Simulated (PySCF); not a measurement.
**How methods differ on the ionisation energy of Ds⁶⁶⁺**

Ds⁶⁶⁺ [Kr] 4d8 [4d3/2^4 4d5/2^4, M_J = 4] → Ds⁶⁷⁺ [Kr] 4d7 [4d3/2^4 4d5/2^3, M_J = 9/2], as a difference of total energies. Calculation: PySCF 2.14, in an uncontracted even-tempered set (15 s from 13 bohr⁻², ratio 2.8; 14 p from 17 bohr⁻², ratio 2.8; 9 d from 17 bohr⁻², ratio 2.8; 3 f from 67 bohr⁻², ratio 3); the two-component X2C-1e Hamiltonian. Correlated levels: [Ar] 3d10 frozen; the 86 highest virtual spinors dropped. "Screened" scales the spin-orbit matrix elements by Boettger's factors to mimic the two-electron term; Breit and QED terms are absent.

```csv
method,ionisation energy (eV)
GHF (spin-free),4830.0
GMP2 (spin-free),4830.4
GHF (screened spin-orbit),4770.1
GMP2 (screened spin-orbit),4770.5
```

Breit and QED terms and the two-electron picture change are absent.

The spin-free rows relax to the high-spin LS determinant and lack the spin-orbit shift.

The labels give the starting determinants; with spin-orbit coupling the two ends relaxed to ⟨J²⟩ = 20.00, ⟨L²⟩ = 13.96, ⟨S²⟩ = 2.22 and ⟨J²⟩ = 24.75, ⟨L²⟩ = 17.22, ⟨S²⟩ = 2.85.

For comparison: 4770 ± 40 eV (theoretical estimate listed by NIST; NIST Atomic Spectra Database, ionization energies).
